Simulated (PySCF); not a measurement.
Ga(H)2(F)(SH2) (FGaH4S), SMILES S.[F][GaH2] (of its parts, which are bonded in the computed structure), neutral, multiplicity 1. Atoms are numbered in the order given.

```xyz
7

Ga     0.7938     0.2518    -0.2312
H      1.7440     0.1828     1.0193
H      0.9905    -0.2150    -1.7220
F     -0.4577     1.5677    -0.0818
S     -1.2437    -1.2780     0.5499
H     -1.6433     0.0398     0.5332
H     -1.6808    -1.4730    -0.7262
```

Coordinates come from a PBE-D3(BJ)/def2-SVP optimisation.

The numbers are results of TDA-ωB97X/def2-SVPD (PySCF), not measurements.

Vertical excitations. 

Computed UV-visible absorptions:
```json
[
 {"state": "S1", "energy (eV)": "6.78", "λ (nm)": "183", "f": "0.015", "main pairs": "HOMO−1→LUMO+2 38 %, HOMO−1→LUMO 35 %"},
 {"state": "S2", "energy (eV)": "6.89", "λ (nm)": "180", "f": "0.002", "main pairs": "HOMO→LUMO 68 %, HOMO→LUMO+1 17 %"},
 {"state": "S3", "energy (eV)": "7.73", "λ (nm)": "160", "f": "0.072", "main pairs": "HOMO−1→LUMO+1 24 %, HOMO−1→LUMO+2 23 %, HOMO−1→LUMO 21 %, HOMO−1→LUMO+3 9 %"},
 {"state": "S4", "energy (eV)": "7.89", "λ (nm)": "157", "f": "0.009", "main pairs": "HOMO→LUMO+2 40 %, HOMO→LUMO+3 18 %, HOMO→LUMO 11 %, HOMO→LUMO+1 7 %"},
 {"state": "S5", "energy (eV)": "8.04", "λ (nm)": "154", "f": "0.437", "main pairs": "HOMO−1→LUMO 30 %, HOMO−1→LUMO+1 30 %, HOMO→LUMO+1 10 %, HOMO−1→LUMO+2 9 %"},
 {"state": "S6", "energy (eV)": "8.12", "λ (nm)": "153", "f": "0.211", "main pairs": "HOMO→LUMO+1 47 %, HOMO→LUMO+3 19 %, HOMO−1→LUMO+1 14 %, HOMO→LUMO 7 %"},
 {"state": "S7", "energy (eV)": "8.73", "λ (nm)": "142", "f": "0.181", "main pairs": "HOMO−1→LUMO+3 66 %"},
 {"state": "S8", "energy (eV)": "8.79", "λ (nm)": "141", "f": "0.041", "main pairs": "HOMO→LUMO+2 38 %, HOMO→LUMO+3 27 %, HOMO→LUMO+4 7 %, HOMO→LUMO+5 7 %"},
 {"state": "S9", "energy (eV)": "9.05", "λ (nm)": "137", "f": "0.126", "main pairs": "HOMO−2→LUMO 65 %, HOMO−2→LUMO+1 16 %"},
 {"state": "S10", "energy (eV)": "9.27", "λ (nm)": "134", "f": "0.037", "main pairs": "HOMO−3→LUMO 51 %, HOMO−1→LUMO+4 12 %"},
 {"state": "T1", "energy (eV)": "6.34", "λ (nm)": "195", "f": "0", "main pairs": "HOMO−1→LUMO 37 %, HOMO−1→LUMO+2 34 %"},
 {"state": "T2", "energy (eV)": "6.52", "λ (nm)": "190", "f": "0", "main pairs": "HOMO→LUMO 63 %, HOMO→LUMO+1 20 %"},
 {"state": "T3", "energy (eV)": "6.89", "λ (nm)": "180", "f": "0", "main pairs": "HOMO−1→LUMO+1 57 %, HOMO−1→LUMO+4 11 %, HOMO−1→LUMO+6 10 %"},
 {"state": "T4", "energy (eV)": "7.27", "λ (nm)": "170", "f": "0", "main pairs": "HOMO→LUMO+3 34 %, HOMO→LUMO+8 17 %, HOMO→LUMO+1 15 %, HOMO→LUMO+4 13 %"}
]
```
Triplets are in the Tamm–Dancoff approximation.
